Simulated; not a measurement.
Gd4+, 60 electrons, occupied as [Xe] 4f5 6s1 (not the ground configuration). All-electron calculation, Dirac Kohn-Sham, PBEsol, spin-unpolarised, spherical densities, finite nucleus; open shells fill j = l - 1/2 first; Fermi nuclear charge, rms radius 5.1569 fm. Program: a radial shooting solver on a logarithmic mesh with Libxc functionals.

Unscreened Slater integrals over Kohn-Sham orbitals (cm^-1). Large and small components are both included. Empty in this configuration: 4f7/2.

integral          value
F0(6s1/2,6s1/2)   71378
F0(6s1/2,4f5/2)   92746
G3(6s1/2,4f5/2)  4236.4
F0(6s1/2,5p3/2)   85930
G1(6s1/2,5p3/2)  8428.6
F0(6s1/2,5p1/2)   86631
G1(6s1/2,5p1/2)  7539.5
F0(6s1/2,4f7/2)   92677
G3(6s1/2,4f7/2)  4277.9
F0(4f5/2,4f5/2)  264840
F2(4f5/2,4f5/2)  128200
F4(4f5/2,4f5/2)   80904
F0(4f5/2,5p3/2)  164100
F2(4f5/2,5p3/2)   55750
G2(4f5/2,5p3/2)   25446
G4(4f5/2,5p3/2)   20589
F0(4f5/2,5p1/2)  171040
G2(4f5/2,5p1/2)   29519
F0(4f5/2,4f7/2)  263650
F2(4f5/2,4f7/2)  127620
F4(4f5/2,4f7/2)   80538
G2(4f5/2,4f7/2)  127320
G4(4f5/2,4f7/2)   80356
G6(4f5/2,4f7/2)   57946
F0(5p3/2,5p3/2)  135960
F2(5p3/2,5p3/2)   73847
F0(5p3/2,5p1/2)  139290
G2(5p3/2,5p1/2)   74886
F0(5p3/2,4f7/2)  163840
F2(5p3/2,4f7/2)   56088
G2(5p3/2,4f7/2)   25904
G4(5p3/2,4f7/2)   20903
F0(5p1/2,5p1/2)  142970
F0(5p1/2,4f7/2)  170750
G4(5p1/2,4f7/2)   23835
F0(4f7/2,4f7/2)  262480
F2(4f7/2,4f7/2)  127060
F4(4f7/2,4f7/2)   80184
F6(4f7/2,4f7/2)   57819

The run behind this took 0.14 s of wall time on one thread (processor not recorded).
